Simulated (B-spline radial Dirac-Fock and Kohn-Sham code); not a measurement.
**Auger decay of the N7 hole in Rn⁷⁺**

System: radon as Rn⁷⁺, configuration [Xe] 4f14 5d10 6s1.

The run's input, task.json:

```json
{"items": [{
  "Z": 86,
  "q": 7,
  "cfg": [[1, 0, 2], [2, 0, 2], [2, 1, 6], [3, 0, 2], [3, 1, 6], [3, 2, 10], [4, 0, 2], [4, 1, 6], [4, 2, 10], [4, 3, 14], [5, 0, 2], [5, 1, 6], [5, 2, 10], [6, 0, 1]],
  "A": 222,
  "rrms": 5.6915,
  "do": ["binding", "quiet", "decay"],
  "holes": ["K", "L1", "L2", "L3", "M1", "M2", "M3", "M4", "M5", "N1", "N2", "N3", "N4", "N5", "N6", "N7"]
}]}
```

Run with: `python xray_run.py task.json out`

Calculated with a radial B-spline solver, using independent-particle radiative and Coulomb Auger rates from relativistic LDA hole-state orbitals, with Dirac-Fock energies. Kinetic energies are configuration averages from the vacuum level; the two-hole energies are estimated from single-hole states.

```csv
transition,kinetic energy (eV),width (meV),share (%)
N7-O4O4,14.54,2.05,3.2
N7-O4O5,19.07,28.0,43.5
N7-O5O5,24.01,32.7,50.8
N7-O4P1,59.45,0.284,0.4
N7-O5P1,64.12,1.36,2.1
```

The listed channels hold 100 % of the non-radiative rate. Summed by principal shells, of 0.0645 eV in all: NOO 97.4 %, NOP 2.6 %.
